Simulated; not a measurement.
Values are calculated unless marked as measured or tabulated.
Md5+, 96 electrons, occupied as [Rn] 5f9 6d1 (not the ground configuration).

Code: a radial shooting solver on a logarithmic mesh with Libxc functionals. Model: scalar-relativistic Kohn-Sham, PBEsol, spin-polarised, spherical densities, finite nucleus; open shells are filled with parallel spins first (spin-orbit coupling, left out, can overturn this in heavy ions); Fermi nuclear charge, rms radius 5.89 fm (estimated from 0.836 A^(1/3) + 0.57 fm).

Energy parts (eV):
total: -968558.36
kinetic: 1189928.80
electron-nucleus: -2492119.88
Hartree: 348595.58
exchange-correlation: -14962.85

Orbitals (lengths in bohr, moments of r in powers of bohr; r(max) is where P^2 peaks):
orbital,occ.,eigenvalue (eV),<r^4>,r(max)
1s up,1,-146240.3,1.172e-07,0.006778
1s down,1,-146240.3,1.172e-07,0.006778
2s up,1,-28438.29,0.00001526,0.04156
2s down,1,-28438.21,0.00001526,0.04156
2p up,3,-22771.29,0.00001547,0.03660
2p down,3,-22771.21,0.00001547,0.03660
3s up,1,-7444.814,0.0005368,0.1185
3s down,1,-7443.931,0.0005367,0.1185
3p up,3,-5904.408,0.0006941,0.1237
3p down,3,-5903.466,0.0006940,0.1237
3d up,5,-4754.986,0.0005442,0.1016
3d down,5,-4754.216,0.0005441,0.1016
4s up,1,-2050.464,0.01035,0.2627
4s down,1,-2049.857,0.01035,0.2627
4p up,3,-1549.117,0.01519,0.2855
4p down,3,-1548.588,0.01518,0.2855
4d up,5,-1111.281,0.01861,0.2879
4d down,5,-1110.685,0.01858,0.2879
4f up,7,-671.5063,0.01864,0.2456
4f down,7,-670.6188,0.01859,0.2457
5s up,1,-532.3485,0.1654,0.5331
5s down,1,-529.6974,0.1643,0.5325
5p up,3,-370.4832,0.2801,0.5977
5p down,3,-367.2253,0.2786,0.5969
5d up,5,-218.7793,0.5155,0.6640
5d down,5,-215.1440,0.5147,0.6628
5f up,7,-78.1739,1.935,0.7823
5f down,2,-74.5495,2.018,0.7814
6s up,1,-130.6834,3.260,1.092
6s down,1,-127.5326,3.324,1.094
6p up,3,-88.6309,7.149,1.300
6p down,3,-86.0639,7.369,1.305
6d up,1,-51.2191,23.00,1.672
6d down,0,-49.3438,24.30,1.686

The highest occupied level is 6d up at -51.219 eV. The electron density at the nucleus is 1.494e+07 e/bohr^3 (large components only). Spin moment in Bohr magnetons: 6. The spin density at the nucleus is -46.17 e/bohr^3 (1s -0.08, 2s -6.95, 3s -31.79, 4s 27.98, 5s -98.45, 6s 63.13). Summed over all electrons, <r^2> = 43.01 bohr^2, which gives a Langevin (diamagnetic) susceptibility term of -34.1 x 10^-6 cm^3/mol.

The calculation behind this took 0.32 s on one thread (processor not recorded).
